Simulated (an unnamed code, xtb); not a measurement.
Process, species as SMILES: C1[CH-]C=1C -> CC1=[C-]C1
Each molecule is optimised on its own at B3LYP-D3(BJ)/def2-TZVP (unnamed code). Unstable Hartree-Fock reference: CC1=C[CH-]1.

Wanted: isomerisation energy (electronic energy difference), in kcal/mol. Valence correlation only, unless marked. No spin-orbit coupling. No relativistic terms. Anions need diffuse functions: aug- sets have them; def2-D sets add few; the other sets have none. Basis-set limits of correlation are two-point, X^-3; Hartree-Fock from the larger set. [CCSD(T)-MP2]/basis is that difference in the basis named.

| level | program | isomerisation energy (kcal/mol) |
|---|---|---|
| GFN2-xTB | xtb | … |
| SVWN5/def2-TZVPD | unnamed code | -31.6 |
| PBE-D4/def2-TZVPD | unnamed code + dftd4 | -32.1 |
| BLYP/def2-TZVPD | unnamed code | -31.9 |
| revPBE-D4/def2-TZVPD | unnamed code + dftd4 | … |
| r2SCAN-D3(BJ)/def2-TZVPD | unnamed code + dftd3 | … |
| B3LYP-D3(BJ)/def2-TZVPD | unnamed code + dftd3 | … |
| PBE0/6-31G* | unnamed code | -40.7 |
| HSE06/def2-TZVPD | unnamed code | -34.8 |
| CAM-B3LYP/def2-TZVPD | unnamed code | -35.6 |
| LC-wPBE-D3(BJ)/def2-TZVPD | unnamed code + dftd3 | -37.0 |
| SCS-MP2/6-31G | unnamed code | … |
| CCSD/cc-pVDZ | unnamed code | -40.2 |
| CCSD/cc-pwCVTZ | unnamed code | -38.0 |
| CCSD/cc-pVQZ | unnamed code | -36.8 |
| RI-MP2/CBS(aug-cc-pVTZ,aug-cc-pVQZ)+[CCSD(T)-MP2]/aug-cc-pVTZ | unnamed code | -33.4 |

Q: Fill in the missing entries.

A: 
- GFN2-xTB, isomerisation energy (kcal/mol): -34.9
- revPBE-D4/def2-TZVPD, isomerisation energy (kcal/mol): -32.2
- r2SCAN-D3(BJ)/def2-TZVPD, isomerisation energy (kcal/mol): -34.2
- B3LYP-D3(BJ)/def2-TZVPD, isomerisation energy (kcal/mol): -34.0
- SCS-MP2/6-31G, isomerisation energy (kcal/mol): -41.0
